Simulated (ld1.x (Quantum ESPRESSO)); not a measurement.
**LDA (PZ) TM dataset for terbium, scalar-relativistic all-electron reference.**

The input file (ld1.x (Quantum ESPRESSO) 7.5):

```
&input
   title='Tb', zed=65., rel=1, dft='PZ', iswitch=3,
   config='[Xe] 4f9 5d0 6s1.5 6p0',
   nld=4, rlderiv=2.35, eminld=-6.0, emaxld=5.0, deld=0.02
 /
 &inputp
   pseudotype=2, tm=.true., lloc=1,
   nlcc=.false.,
   file_pseudopw='Tb.UPF', file_wfcaegen='ae.wfc', file_wfcncgen='nc.wfc', file_beta='beta', file_chi='chi'
 /
4
5S  1  0   2.00   0.00  1.30  1.30  0.0
5D  3  2   0.00   0.00  2.00  2.00  0.0
4F  4  3   9.00   0.00  1.15  1.15  0.0
5P  2  1   6.00   0.00  2.15  2.15  0.0
 &test
   configts(1)='4f9 5s2 5p6 5d0 6s1.5 6p0'
 /
```

Command:

```bash
ld1.x < Tb.in > Tb.out
```

The program printed (shortened: banner, matrices, multipoles, cross overlaps and the repeated all-electron block are left out):

```
[... start of the log left out ...]
     --------------------- Generating NC pseudopotential ---------------------

      Generating local pot.: lloc=1, matching radius rcloc =   2.1500

      Wfc   5S  rcut= 1.285  Using Troullier-Martins method

      Wfc   5D  rcut= 2.015  Using Troullier-Martins method

      Wfc   4F  rcut= 1.163  Using Troullier-Martins method

       Warning: n=2, l=0 expected 1 nodes, found 2
       Setting wfc to zero for this iteration
       (This warning will only be printed once per wavefunction)

     ------------------- End of pseudopotential generation -------------------

     Computing logarithmic derivative in   2.35580

       Warning: n=4, l=3 expected 0 nodes, found 1
       Setting wfc to zero for this iteration
       (This warning will only be printed once per wavefunction)

       Warning: n=1, l=0 expected 0 nodes, found 2
       Setting wfc to zero for this iteration
       (This warning will only be printed once per wavefunction)

       Warning: n=2, l=1 expected 0 nodes, found 1
       Setting wfc to zero for this iteration
       (This warning will only be printed once per wavefunction)

 %%%%%%%%%%%%%%%%%%%%%%%%%%%%%%%%%%%%%%%%%%%%%%%%%%%%%%%%%%%%%%%%%%%%%%%%%%%%%%
     Error in routine run_pseudo (1):
     Errors in PS-KS equation
 %%%%%%%%%%%%%%%%%%%%%%%%%%%%%%%%%%%%%%%%%%%%%%%%%%%%%%%%%%%%%%%%%%%%%%%%%%%%%%

     stopping ...
```

The run stopped because the pseudo-atom solver did not find the valence states with the expected number of nodes, which is the usual sign of a ghost state.

The run took about 1.4 s on one core of a shared server CPU.
